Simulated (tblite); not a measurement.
Species: C5H8O4Si.
SMILES with atom numbers: `[CH3:1][SiH2:2][C:3](=[O:4])[O:5][C@H:6]1[CH2:7][C:8](=[O:9])[O:10]1` (hydrogens: H11, H12, H13 on C1; H14, H15 on Si2; H16 on C6; H17, H18 on C7)

Computed with GFN2-xTB (tblite), gas phase: L-BFGS steps from a force-field or distance-geometry start until the largest atomic force falls under 0.01 eV/Å.

The end geometry, which sets the zero of energy:
```
atom  x, y, z in Å
C1      3.0605   -0.4110   -0.9745
Si2     2.2636    0.5589    0.4470
C3      0.5605   -0.2678    0.7604
O4      0.2822   -1.1144    1.5635
O5     -0.3524    0.2426   -0.1149
C6     -1.6309   -0.3072   -0.1471
C7     -2.7449    0.6911   -0.4854
C8     -2.8892   -0.1761   -1.7238
O9     -3.5949   -0.2108   -2.6734
O10    -1.8730   -1.0139   -1.3754
H11     3.2280   -1.4497   -0.6977
H12     4.0202    0.0153   -1.2525
H13     2.4261   -0.4036   -1.8582
H14     1.9819    1.9490    0.0844
H15     3.0256    0.4567    1.6919
H16    -1.7813   -0.9649    0.7175
H17    -2.3893    1.6989   -0.6844
H18    -3.6015    0.7131    0.1817
```

Task: These geometries come from the run, each turned onto the end geometry. Order them by energy, lowest first.
A.
```
atom  x, y, z in Å
C1      3.1341   -0.3875   -0.9589
Si2     2.2481    0.5534    0.4279
C3      0.5687   -0.3395    0.6834
O4      0.3332   -1.2827    1.3853
O5     -0.3826    0.2554   -0.0929
C6     -1.6666   -0.2797   -0.1083
C7     -2.7543    0.7277   -0.4965
C8     -2.9396   -0.2091   -1.6772
O9     -3.6648   -0.2858   -2.6096
O10    -1.9322   -1.0433   -1.2983
H11     3.2145   -1.4459   -0.7217
H12     4.1375   -0.0048   -1.1213
H13     2.5921   -0.3021   -1.8976
H14     1.9252    1.9309    0.0537
H15     2.9696    0.4800    1.6993
H16    -1.8309   -0.8953    0.7840
H17    -2.3634    1.7042   -0.7711
H18    -3.5976    0.8304    0.1787
```
B.
```
atom  x, y, z in Å
C1      3.3386   -0.3210   -0.8766
Si2     2.3006    0.4664    0.4896
C3      0.5196   -0.2461    0.4700
O4      0.1061   -0.9573    1.3455
O5     -0.3032    0.1758   -0.5386
C6     -1.6187   -0.2690   -0.4175
C7     -2.7570    0.7450   -0.5487
C8     -3.3287   -0.3293   -1.4483
O9     -4.3796   -0.6057   -1.9109
O10    -2.1438   -0.9999   -1.5430
H11     3.4018   -1.3937   -0.7217
H12     4.3537    0.0643   -0.8526
H13     2.9085   -0.1432   -1.8591
H14     2.1810    1.9164    0.3575
H15     2.8040    0.1215    1.8128
H16    -1.6651   -0.9064    0.4863
H17    -2.4424    1.6141   -1.1210
H18    -3.2841    1.0744    0.3353
```
C.
```
atom  x, y, z in Å
C1      3.2321   -0.3572   -0.9670
Si2     2.2310    0.5001    0.3967
C3      0.5396   -0.3704    0.6714
O4      0.2662   -1.2090    1.4849
O5     -0.3873    0.1667   -0.1725
C6     -1.6980   -0.2987   -0.1199
C7     -2.7545    0.7436   -0.5041
C8     -3.0205   -0.2207   -1.6457
O9     -3.7810   -0.2910   -2.5500
O10    -2.0384   -1.0865   -1.2725
H11     3.3057   -1.4295   -0.8025
H12     4.2422    0.0431   -0.9949
H13     2.7931   -0.2014   -1.9491
H14     1.8815    1.8733    0.0265
H15     2.9236    0.4113    1.6828
H16    -1.8553   -0.8720    0.8003
H17    -2.3250    1.6883   -0.8241
H18    -3.5639    0.9161    0.1988
```
D.
```
atom  x, y, z in Å
C1      3.1773   -0.3758   -0.9625
Si2     2.2348    0.5206    0.4165
C3      0.5546   -0.3711    0.6730
O4      0.2910   -1.2662    1.4278
O5     -0.3783    0.2087   -0.1362
C6     -1.6781   -0.2861   -0.1106
C7     -2.7443    0.7429   -0.5048
C8     -2.9664   -0.2116   -1.6641
O9     -3.7107   -0.2895   -2.5817
O10    -1.9889   -1.0740   -1.2717
H11     3.2543   -1.4441   -0.7746
H12     4.1850    0.0189   -1.0565
H13     2.6854   -0.2445   -1.9234
H14     1.8916    1.8912    0.0333
H15     2.9433    0.4813    1.6952
H16    -1.8380   -0.8703    0.8033
H17    -2.3395    1.7134   -0.7812
H18    -3.5818    0.8623    0.1773
```
E.
```
atom  x, y, z in Å
C1      3.1137   -0.4049   -0.9708
Si2     2.2603    0.5510    0.4269
C3      0.5630   -0.2981    0.7055
O4      0.3178   -1.2167    1.4371
O5     -0.3851    0.2829   -0.0859
C6     -1.6613   -0.2730   -0.1078
C7     -2.7743    0.7109   -0.4886
C8     -2.9062   -0.1973   -1.6989
O9     -3.6009   -0.2606   -2.6550
O10    -1.8969   -1.0248   -1.3118
H11     3.2392   -1.4528   -0.7067
H12     4.0971    0.0057   -1.1812
H13     2.5347   -0.3643   -1.8905
H14     1.9726    1.9404    0.0682
H15     2.9931    0.4457    1.6898
H16    -1.8152   -0.9031    0.7765
H17    -2.4226    1.7136   -0.7168
H18    -3.6379    0.7517    0.1690
```

Result: E (0.002 eV), A (0.006 eV), D (0.011 eV), C (0.020 eV), B (0.221 eV).

In the order of the answer:

| step | E above end (eV) | largest force (eV/Å) | rms force component (eV/Å) | rms distance from end (Å) | rms bond change (Å) | bond most changed (Å) |
| --- | --- | --- | --- | --- | --- | --- |
| 93 | 0.002 | 0.02 | 0.006 | 0.072 | 0.001 | C6–O10 +0.001 |
| 75 | 0.006 | 0.04 | 0.010 | 0.113 | 0.001 | C6–C7 -0.001 |
| 60 | 0.011 | 0.11 | 0.028 | 0.149 | 0.001 | O5–C6 -0.001 |
| 49 | 0.020 | 0.07 | 0.024 | 0.191 | 0.001 | Si2–C3 +0.003 |
| 13 | 0.221 | 0.39 | 0.122 | 0.456 | 0.004 | C6–H16 +0.010 |

What follows is the cost of the whole relaxation. On Arm Neoverse N1, one thread, on a shared host, this took 1.7 s wall.
